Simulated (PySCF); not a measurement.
One of the candidates below gave these computed data.

All candidates are C6H5NO.

- Triplet: lowest triplet excitation (Tamm–Dancoff): 3.29 eV [TDA PBE0/def2-SVPD]
- Polarisability: 80.2 au [PBE0/def2-SVPD]
- Dipole: 0.94 D [PBE0/def2-SVPD]
- NMR, other nuclei: isotropic shieldings of nuclei other than C and H, by class: -41 (1 N), 2 (1 O) ppm [GIAO PBE0/pcSseg-1]
- Rotational structure: rotational constants A, B, C: 3.574, 1.995, 1.291 GHz [GFN2-xTB]
- UV, first state: lowest singlet excitation: 5.15 eV (241 nm, f = 0.322) [TDDFT PBE0/def2-SVPD]
- 13C NMR: chemical shifts (computed TMS as zero) by class: 154.5 (1 C), 154.1 (1 C), 136.8 (1 C), 99.5 (1 C), 76.0 (1 C), 15.1 (1 C) ppm [GIAO PBE0/pcSseg-1]
- 1H NMR: chemical shifts (computed TMS as zero) by class: 7.56 (1 H), 3.56 (1 H), 2.56 (3 H) ppm [GIAO PBE0/pcSseg-1]

Gas-phase values; electronic properties from PySCF, density fitting. Levels stand in brackets. Isolated species at its GFN2-xTB geometry, gas phase. Each NMR value is the plain mean over a class of atoms that symmetry, rotation or inversion makes alike.

Question: Which candidate is it?
A. `O=Cc1ccncc1`
B. `C=C(C#N)C(C)=C=O`
C. `C#Cc1ocnc1C`

Answer: C. It is `C#Cc1ocnc1C`. Numbering: `[CH:1]#[C:2][c:3]1[o:4][cH:5][n:6][c:7]1[CH3:8]`. Its formula, C6H5NO, gives 5 degrees of unsaturation: 1 ring and 4 π bonds in the structure found (Kekulé form). 6 carbons fall into 6 classes; from least to most shielded: substituted aromatic carbon [C7] (154.5 ppm), aromatic CH next to a ring nitrogen [C5] (154.1 ppm), substituted aromatic carbon [C3] (136.8 ppm), terminal alkyne carbon [C1] (99.5 ppm), alkyne carbon [C2] (76.0 ppm), benzylic-type carbon [C8] (15.1 ppm). Hydrogen classes from least to most shielded: 1 H on an aromatic CH next to a ring nitrogen, C5 (7.56 ppm), 1 H on a terminal alkyne carbon, C1 (3.56 ppm), 3 H on a benzylic-type carbon, C8 (2.56 ppm). The other shieldings belong to: -41 ppm, pyridine-type nitrogen [N6]; 2 ppm, furan-type oxygen [O4]. S1 is mainly HOMO→LUMO (weight 0.92); the largest Löwdin shares of the orbital it empties are 0.20 on a substituted aromatic carbon, 0.19 on the terminal alkyne carbon, 0.16 on a substituted aromatic carbon and 0.14 on the aromatic CH next to a ring nitrogen, of the orbital it fills 0.16 on the aromatic CH next to a ring nitrogen, 0.16 on the terminal alkyne carbon, 0.13 on the furan-type oxygen and 0.13 on a substituted aromatic carbon. By its constants the optimised geometry is an asymmetric top.

The others, at the same levels:
- `O=Cc1ccncc1` fails: it has 4 carbon classes against 6; its computed 13C shifts are 197.4 (1 C), 157.4 (2 C), 145.6 (1 C), 128.0 (2 C) ppm, 1H shifts are 10.30 (1 H), 9.34 (2 H), 7.85 (2 H) ppm and rotational constant A is 5.590 GHz (against 3.574 GHz).
- `C=C(C#N)C(C)=C=O` fails: its computed 13C shifts are 204.1 (1 C), 125.7 (1 C), 122.2 (1 C), 121.3 (1 C), 41.5 (1 C), 11.3 (1 C) ppm, 1H shifts are 5.79 (1 H), 5.44 (1 H), 1.86 (3 H) ppm and rotational constant A is 2.536 GHz (against 3.574 GHz).

Each candidate is one conformer, not necessarily the lowest. The conformers computed, where there is a choice (atom-mapped SMILES and torsion angles):
- `[O:1]=[CH:2][c:3]1[cH:4][cH:5][n:6][cH:7][cH:8]1`: O1–C2–C3–C4 180°
- `[CH2:1]=[C:2]([C:3]#[N:4])[C:5]([CH3:6])=[C:7]=[O:8]`: C1–C2–C5–C6 0°

Run times: 5 timed runs behind this (inputs of 13 atoms) needed 17 to 56 s of wall time each (median 36 s), on one thread of Arm Neoverse N1 or Intel Xeon Platinum 8488C (where recorded). Of these: PBE0/pcSseg-1 NMR shielding (3 runs), 17 to 36 s each; TDDFT PBE0/def2-SVPD, 56 s. This isn't a like-for-like benchmark. Some hosts were shared with other jobs.
